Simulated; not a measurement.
Problem. These are the eigenvalues of the occupied orbitals of an atom or ion with whole-number occupations (eV). Calculated with a radial shooting solver on a logarithmic mesh with Libxc functionals: scalar-relativistic Kohn-Sham, r2SCAN, spin-unpolarised, spherical densities, finite nucleus; meta-GGA in the generalised Kohn-Sham scheme; Fermi nuclear charge, rms radius of each element as measured or else 0.836 A^(1/3) + 0.57 fm.

| orbital | eigenvalue |
|---|---|
| 1s | -135646.6 |
| 2s | -26047.41 |
| 2p | -21130.14 |
| 3s | -6734.154 |
| 3p | -5385.000 |
| 3d | -4322.486 |
| 4s | -1796.313 |
| 4p | -1355.471 |
| 4d | -948.7344 |
| 4f | -532.8365 |
| 5s | -420.6113 |
| 5p | -281.0448 |
| 5d | -143.0903 |
| 6s | -71.6635 |
| 6p | -39.1869 |
| 5f | -18.1584 |

Which element is it, and in what charge state? The configuration may be excited.

Solution. Z = 98, californium, charge +2: Cf2+ in [Rn] 5f10. The list shows which subshells hold electrons but not how many an open one holds; the 1s level, -4984.9 hartree, gives Z - s = 99.8 by -(Z - s)^2/2, which with screening and relativity narrows Z to a few neighbours, and the depths of the outer levels then fix element, charge and occupations together.

Time and hardware: the run behind this took 0.2 s of wall time on one thread (processor not recorded).
